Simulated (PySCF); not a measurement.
Someone meant to run MP2/STO-3G (PySCF) on C4H8O2, charge -1, doublet, at the geometry of the source list (a state made from the parent by changing its charge; the spin is typed, not shown lowest) (in this run its highest filled SCF level lies above zero, so its values depend strongly on the basis, on diffuse functions most of all).

PySCF was given this input:
```python
from pyscf import gto, scf, mp

mol = gto.M(
    atom='''
C     1.24640000    0.54760000   -0.01630000
C     0.93500000   -0.84780000    0.51060000
O    -0.15730000   -1.43340000   -0.17640000
C    -1.08080000   -0.48080000   -0.67410000
C    -1.10060000    0.78100000    0.17980000
O     0.15730000    1.43340000    0.17640000
H     2.09660000    0.97920000    0.51690000
H     1.49450000    0.48700000
H     1.78830000   -1.51380000    0.36340000
H     0.71310000   -0.79080000    1.58640000
H    -0.82360000   -0.21660000   -1.71040000
H    -2.06030000   -0.96450000   -0.66840000
H    -1.82470000    1.49920000   -0.21200000
H    -1.38400000    0.52040000    1.21010000
''',
    basis='sto-3g',
    charge=-1,
    spin=1,
    verbose=5,
)

mf = scf.UHF(mol)
mf.kernel()

pt = mp.MP2(mf)
pt.kernel()
print('E(MP2) = %.10f' % pt.e_tot)
```

What the program printed (banner, timings and long lists left out):

```
Traceback (most recent call last):
  File "input.py", line 3, in <module>
  File "site-packages/pyscf/gto/mole.py", line 119, in M
  File "site-packages/pyscf/gto/mole.py", line 2558, in build
  File "site-packages/pyscf/gto/mole.py", line 394, in format_atom
  File "site-packages/pyscf/gto/mole.py", line 394, in <listcomp>
  File "site-packages/pyscf/gto/mole.py", line 372, in str2atm
ValueError: Coordinates error in H     1.49450000    0.48700000
```

**Question.** Why isn't this the intended calculation, and what should change?

**Answer.** The z coordinate of atom 8 was lost. The program stops before any SCF cycle: `ValueError: Coordinates error in H     1.49450000    0.48700000`. Mend: give three coordinates.
```diff
-H     1.49450000    0.48700000
+H     1.49450000    0.48700000   -1.08620000
```
The mended run converges to -301.78796 Eh.
